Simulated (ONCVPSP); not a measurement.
**Plane-wave convergence, ONCV potential for uranium (U)**

- Element: U
- Generator: ONCVPSP 4.0.1
- Type: optimised norm-conserving Vanderbilt (ONCV)
- Functional: PBEsol
- Relativity: scalar-relativistic
- Frozen core: [Xe] 4f14 5d10
- Valence charge: 14
- Reference configuration: 5f3 6s2 6p6 6d1 7s2
- Partial waves: 6s+7s: rc 2.10 bohr, ncon 4, nbas 7, qcut 4.6 1/bohr, 3 projectors, debl 0.9 Ha; 6p: rc 2.10 bohr, ncon 4, nbas 7, qcut 3.9 1/bohr, 2 projectors, debl 2.1 Ha; 6d: rc 4.00 bohr, ncon 4, nbas 9, qcut 3.4 1/bohr, 1 projector; 5f: rc 1.40 bohr, ncon 3, nbas 7, qcut 9.1 1/bohr, 2 projectors, debl 3.4 Ha
- Local potential: polynomial inside 1.15 bohr (lpopt 5, dvloc0 -1 Ha)
- Core correction: Teter function, fcfact 2, rcfact 1.15

For each optimised wave give the share of its norm inside rc, the residual kinetic energy above qcut (Ha) and the cutoffs (Ha) for errors of 10, 1, 0.1 and 0.01 mHa per electron.

```csv
wave,norm inside rc,residual KE,10 mHa,1 mHa,0.1 mHa,0.01 mHa
6s,0.905,5.5e-04,7.6,9.9,24.7,31.2
7s,0.053,2.9e-04,6.2,9.2,15.3,30.9
s projector 3,0.087,1.0e-03,7.8,10.7,18.8,32.5
6p,0.717,4.6e-03,4.4,24.7,33.0,43.9
p projector 2,0.089,6.1e-03,5.7,15.9,34.1,41.3
6d,0.751,3.5e-06,3.0,3.9,4.8,5.6
5f,0.545,4.9e-04,33.3,39.4,102.7,not reached
f projector 2,0.084,1.5e-03,35.5,43.4,95.9,145.2
```

The occupied waves need 39 Ha and 103 Ha for 1 and 0.1 mHa. Note: ghosts flagged at negative energy: s at -175.8 eV, p at -44.2 eV, d at -28.9 eV; no localised positive-energy state flagged. A true bound ghost makes a file unfit for plane-wave use. 1 of 4 tests not solved or not reliable.

Time and hardware: the ONCVPSP run behind this needed 4.6 s on one thread (processor not recorded).
